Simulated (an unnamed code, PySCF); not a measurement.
Gas-phase reaction (SMILES): COB(Br)OC + [H][H] (H2) → COBOC + Br (HBr); hydrogen cleaves one B-Br bond, a model of a ligand-exchange step.

Geometries: B3LYP-D3(BJ)/def2-TZVP minima from the unnamed code, one conformer each, not searched for the lowest. Valence correlation only, unless marked. No spin-orbit coupling. The frozen core is the preceding noble-gas configuration, with the filled d and f shells of earlier blocks. Non-relativistic. Basis-set limits of correlation are two-point, X^-3; Hartree-Fock from the larger set. The bracket is a focal-point correction in the basis named. Thermal terms are rigid-rotor harmonic-oscillator values from B3LYP-D3(BJ) frequencies (unnamed code or PySCF) at 298.15 K and 1 atm. 1 Eh = 627.5095 kcal/mol.

```
species      E, RI-MP2/CBS(cc-pVTZ,cc-pVQZ)+[CCSD(T)-MP2]/cc-pVTZ (unnamed code) (Eh)  E, wB97X-V/def2-TZVPD (unnamed code) (Eh)  H - E (Eh)
-----------  ------------------------------------------------------------------  -----------------------------------  ----------
COB(Br)OC                                                           -2827.65459                          -2829.18991     0.09955
[H][H] (H2)                                                            -1.17529                             -1.17238     0.01336
COBOC                                                                -255.52801                           -255.82134     0.10627
Br (HBr)                                                            -2573.28246                          -2574.52162     0.00927
```

Problem. Work out ΔE and ΔH at 298.15 K at the first level, then ΔH at the second.

Solution. 
1. ΔE = [(-255.52801) + (-2573.28246)] - [(-2827.65459) + (-1.17529)] = 0.01941 Eh = 12.2 kcal/mol at RI-MP2/CBS(cc-pVTZ,cc-pVQZ)+[CCSD(T)-MP2]/cc-pVTZ.
2. The terms H - E add up to 0.00263 Eh, so ΔH = (0.01941 + (0.00263))×627.5095 = 13.8 kcal/mol.
3. At wB97X-V/def2-TZVPD the same steps give ΔE = 12.1 and ΔH = 13.8 kcal/mol, a shift of +0.0 from the first level.
4. These values are not checked against measurement here, since the tables used lack a sound gas-phase enthalpy of formation for at least one species.
